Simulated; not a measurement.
Consider the homolysis of the C–Sb bond: `O[SiH2][CH2][SbH2]` → `[CH2][SiH2]O`• + `[SbH2]`•.

Isolated molecules relaxed with PBE0-D4/def2-TZVP; ΔE leaves out vibrations. CCSD(T)/CBS adds triple-zeta CCSD(T) − MP2 to the extrapolated MP2 energy (def2 sets, frozen cores). DFT in def2-TZVPP. Open shells (•) are unrestricted, without spin–orbit coupling. Elements past krypton have def2 core potentials. For Sb outer-core shells are correlated without core-valence functions, which leaves a few kJ/mol of doubt a bond. Each species was taken in one conformer, which may not be the lowest.

| level | ΔE (kJ/mol) |
| --- | --- |
| PBE-D4 | 256.4 |
| r2SCANh-D4 | 229.8 |
| r2SCAN0-D4 | 226.7 |
| revPBE | 219.3 |
| CCSD/def2-SVP | 220.1 |
| CCSD(T)/def2-SVP | 229.8 |
| CCSD(T)/def2-TZVPP | 250.7 |
| HF/def2-QZVPP | 122.6 |

What does CCSD(T)/CBS give? (An estimate is asked.)

The calculation gave: +264.7 kJ/mol. The listed levels differ from it by -8.3, -34.9, -38.0, -45.4, -44.6, -34.9, -14.0, -142.1 kJ/mol.

Largest T1 diagnostic among the species: 0.014.

From PBE to PBE0 (25 % exact exchange), in def2-TZVPP and without D4, ΔE moves by −6.0 kJ/mol: exact exchange takes away binding that semilocal exchange gives to molecules. In def2-TZVPP, CCSD(T) changes the Hartree–Fock value by +128.2 kJ/mol (the triples alone add +14.1 kJ/mol) and MP2 changes it by +147.2 kJ/mol; breaking electron pairs costs correlation energy, which Hartree–Fock lacks. The D4 term adds +20.5 kJ/mol with B3LYP and +11.0 kJ/mol with PBE0; it sums over pairs of atoms, weighted by their polarisabilities, and B3LYP, whose exchange is more repulsive, gets the larger term.

CCSD(T)/CBS has its own doubt, a few kJ/mol and more with outer-core shells, so smaller differences from it don't rank the levels.

B3LYP here is the variant with VWN-RPA as its local correlation; programs differ in this.

Wall-clock times of runs on species here (3 to 11 atoms): PBE-D4/def2-TZVPP single point (3 runs), 0.55 to 2.4 s each; r2SCAN0-D4/def2-TZVPP single point (3 runs), 0.9 to 6.5 s each; MP2/def2-QZVPP single point (2 runs), 12 to 20 s each; CCSD(T)/def2-TZVPP single point (3 runs), 1.8 s to 3.5 min each. They ran on 2 to 4 threads of Arm Neoverse V2 (where recorded). Some hosts were shared, so the times are rough. The program was a development build.
